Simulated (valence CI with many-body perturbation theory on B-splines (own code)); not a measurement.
Results of a calculation; reference values are marked as such.
## Hyperfine factors and g values of Th XXVII

Method: relativistic CI+MBPT: four valence electrons over a frozen Dirac-Fock core [Kr] 4d10 4f14, a basis of 11 s, 11 p, 9 d, 7 f, 5 g, 2 h, 1 i functions for each j, with the one-electron correlation potential Σ1 (screened to all orders), the two-electron term Σ2, the three-electron term Σ3, Breit, model QED; selected single and double excitations, second order for the rest (own B-spline code, finite nucleus).

No measured spectrum was set against this ion. As an estimate, large intervals hold to a few tenths of a per cent, small ones and those within an open d or f shell to about a per cent. The list stops below the first excitations out of the core.

A/g_I is the dipole constant over the nuclear g factor μ/I (μ in nuclear magnetons, uniformly magnetised nucleus), B/Q the quadrupole constant per barn. Both hold the static response of the core; the bare values leave it out. Large factors of s and p1/2 electrons are usually good to 5 to 10 %; those of open d and f shells near neutrality can be off by tens of per cent, and small factors of p3/2, d and f electrons come from cancelling terms and can be off by a factor of two or in sign, in half-filled shells by more. B is blank for J = 1/2, where it vanishes, and for nearly pure S terms. Energies count from the lowest level. Levels with J = 0 are left out.

Levels are named by their leading jj configuration (3d3/2^4 stands for four electrons in 3d with j = 3/2), which in mixed levels can hold well under half, so a name can repeat and another be missing.

```tsv
Level	E (cm⁻¹)	g	A/g_I (MHz)	A/g_I bare	B/Q (MHz/b)	B/Q bare
(5s^2 5p1/2 5p3/2) J=1	455220	1.499	-55100	-54400	29100	27500
(5s^2 5p1/2 5p3/2) J=2	475190	1.179	107000	102000	50700	47800
(5s^2 5p3/2^2) J=2	946190	1.318	26800	24600	7350	6980
(5s 5p1/2^2 5p3/2) J=2	952820	1.565	283000	270000	51900	49000
(5s 5p1/2^2 5p3/2) J=1	1018600	1.078	-225000	-217000	38600	36500
```

Q: Take the isotope of mass number 229, with I = 5/2, μ = 0.46 μN and Q = 3.11 b. What is the hyperfine structure of (5s^2 5p1/2 5p3/2) J=2?

A: From the table A = 19700 MHz, B = 158000 MHz. Shifts from the centre of gravity in MHz: F = 1/2: -27300, F = 3/2: -68800, F = 5/2: -98600, F = 7/2: -57300, F = 9/2: 138000.

Time and hardware: the calculation behind this took 1.7 min of wall time on one thread of Arm Neoverse V1. The host was shared, so the time is rough.
